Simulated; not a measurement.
Values are calculated unless marked as measured or tabulated.
Species: Bh2+. Configuration: [Rn] 5f14 6d4 7s1 (the NIST ground configuration).

Level of theory: Dirac Kohn-Sham, exchange-only LDA, spin-unpolarised, spherical densities, finite nucleus; open shells are shared between the two j in proportion to 2j + 1; Fermi nuclear charge, rms radius 5.97 fm (estimated from 0.836 A^(1/3) + 0.57 fm) (a radial shooting solver on a logarithmic mesh with Libxc functionals).

Energy parts (eV):
total: -1136346.85
kinetic: 1545710.86
electron-nucleus: -3075448.19
Hartree: 409939.70
exchange: -16549.22

Orbitals (lengths in bohr, moments of r in powers of bohr):
orbital  occ.  eigenvalue (eV)      <r^2>  small-component weight
1s1/2       2        -169142.8  0.0001654                1.83e-01
2s1/2       2        -33627.11   0.002369                4.46e-02
2p1/2       2        -32696.56   0.001556                4.51e-02
2p3/2       4        -24315.29   0.002705                3.52e-02
3s1/2       2        -8897.107    0.01553                1.56e-02
3p1/2       2        -8447.928    0.01365                1.57e-02
3p3/2       4        -6443.168    0.01963                1.27e-02
3d3/2       4        -5734.958    0.01444                1.26e-02
3d5/2       6        -5372.766    0.01597                1.20e-02
4s1/2       2        -2478.870    0.07015                6.00e-03
4p1/2       2        -2262.879    0.06842                5.92e-03
4p3/2       4        -1702.292    0.09309                4.78e-03
4d3/2       4        -1363.119    0.08915                4.56e-03
4d5/2       6        -1268.309    0.09635                4.31e-03
4f5/2       6        -821.5162    0.08413                3.97e-03
4f7/2       8        -794.1790    0.08734                3.86e-03
5s1/2       2        -620.6914     0.2767                2.21e-03
5p1/2       2        -526.8250     0.2897                2.10e-03
5p3/2       4        -371.8336     0.3937                1.64e-03
5d3/2       4        -234.6695     0.4569                1.41e-03
5d5/2       6        -212.2376     0.4966                1.31e-03
6s1/2       2        -114.1488      1.242                5.89e-04
6p1/2       2         -83.0932      1.469                4.99e-04
6p3/2       4         -55.1643      2.185                3.36e-04
5f5/2       6         -55.1177     0.7968                8.57e-04
5f7/2       8         -51.0233     0.8419                8.18e-04
7s1/2       1         -21.9162      7.518                9.64e-05
6d3/2     1.6         -21.7460      4.231                1.71e-04
6d5/2     2.4         -19.7689      4.797                1.49e-04

The highest occupied level is 6d5/2 at -19.769 eV. For comparison, the ionisation energy in NIST's Atomic Spectra Database is 26.7 eV (semi-empirical). In exact Kohn-Sham theory the highest level is minus the ionisation energy, but local and semilocal functionals leave it too shallow, through self-interaction and a potential that decays too fast; potentials with the right tail come closer. The density falls to 0.001 e/bohr^3 at r = 4.07 bohr. Summed over all electrons, <r^2> = 62.09 bohr^2, which gives a Langevin (diamagnetic) susceptibility term of -49.2 x 10^-6 cm^3/mol. The electron density at the nucleus is 2.234e+07 e/bohr^3.

Beside tabulated values, note that spin-unpolarised runs miss the spin-polarisation part of the exchange energy of open shells.

Run time: the calculation behind this took 0.19 s on one thread (processor not recorded).
